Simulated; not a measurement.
Born–Oppenheimer molecular dynamics of CH9BN2O (14 atoms, charge 0, multiplicity 1). It starts at the highest image of a converged band. Of that band: The profile has 2 maxima (images 5, 7) with wells between them (image 6): this band takes more than one step, which may be the mechanism or a detour left from its start path. Neighbouring images differ by up to 2.6 eV, so the band resolves the path poorly. A vibrational analysis at the climbing image gives one clearly imaginary mode, 1257i cm⁻¹: a first-order saddle point.

Computed with RKS revPBE-D4/6-31G*.

```json
{"ensemble": "NVE (velocity Verlet)", "time step": "0.5 fs", "steps asked": "200", "starting velocities drawn for": "300 K", "seed": "2246"}
```

First frame:

```xyz
14
Properties=species:S:1:pos:R:3
B 0.031 -0.694 -0.030
C -0.311 0.220 1.811
H -1.195 0.029 2.454
H 0.548 0.451 2.471
H -0.531 1.148 1.254
N 1.215 -0.154 -0.684
H 1.078 0.770 -1.097
H 2.086 -0.154 -0.152
O -1.192 -0.574 -0.728
H -1.935 -0.610 -0.100
N 0.303 -2.104 0.703
H -0.390 -2.828 0.488
H 1.254 -2.481 0.627
H 0.029 -1.231 1.536
```

Problem. What does the run give?

Solution. The run went to its last step.

```json
{
  "steps done": "200",
  "time covered": "100 fs",
  "mean temperature over the second half": "1562 K",
  "spread of the potential energy over the second half": "11.9 meV per atom",
  "mean potential energy of the second half above the start": "-139.6 meV per atom"
}
```

The conserved energy stayed within 0.58 meV per atom of its start (net change -0.036 meV per atom), so the integration is sound. The kinetic energy rose, since the run started high on the potential surface and went downhill. It ends in pieces (BH5N2O + CH4), so much of that is their flight and rotation, not heat. A run of 0.1 ps of so small a system gives no equilibrium averages. The orbitals stay closed-shell, which can raise the energy where a bond breaks towards radicals; this wasn't checked here.

Problem. What happens to the structure?

Solution. Between its relaxed ends the band would form B1–N11, C2–H14 and break B1–C2, N11–H14. These pairs go: B1–N11 1.61 → 1.45 Å, C2–H14 1.52 → 1.16 Å, B1–C2 2.08 → 6.07 Å, N11–H14 1.24 → 7.83 Å. In the last frame they stand as after the step (other bonds may differ from the relaxed reactants and products). It ends as BH5N2O + CH4. Pairs count as bonded within 1.25 times the sum of covalent radii (0.12 Å more for H–H). This is one draw of velocities; another would differ in detail.

Problem. How do temperature and energy run in time?

Solution. 
```
time (fs)  T (K)  potential energy less start (eV)  conserved less start (meV/atom)
        0    300                             0.000                             0.00
        3    118                             0.288                             0.41
        6    169                             0.206                             0.20
        9    203                             0.152                             0.16
       12    225                             0.123                             0.42
       15    396                            -0.148                             0.07
       18    543                            -0.376                             0.10
       21    687                            -0.594                             0.40
       24   1057                            -1.172                             0.10
       27   1189                            -1.373                             0.38
       30   1462                            -1.800                             0.11
       33   1505                            -1.868                             0.12
       36   1503                            -1.863                             0.19
       39   1476                            -1.821                             0.18
       42   1443                            -1.770                             0.25
       45   1457                            -1.790                             0.27
       48   1562                            -1.957                             0.03
       51   1629                            -2.061                             0.07
       54   1630                            -2.058                             0.28
       57   1748                            -2.245                             0.04
       60   1611                            -2.029                             0.38
       63   1620                            -2.047                             0.09
       66   1493                            -1.849                             0.11
       69   1358                            -1.636                             0.32
       72   1458                            -1.794                             0.13
       75   1475                            -1.817                             0.36
       78   1584                            -1.988                             0.21
       81   1627                            -2.056                             0.11
       84   1665                            -2.115                             0.11
       87   1587                            -1.993                             0.25
       90   1684                            -2.147                            -0.03
       93   1416                            -1.724                             0.50
       96   1533                            -1.912                             0.00
       99   1467                            -1.809                             0.02
```

Time of the run: 4.5 min on 2 threads of Intel(R) Xeon(R) Platinum 8488C (Sapphire Rapids), with other jobs on the host, peak memory 0.16 GiB.
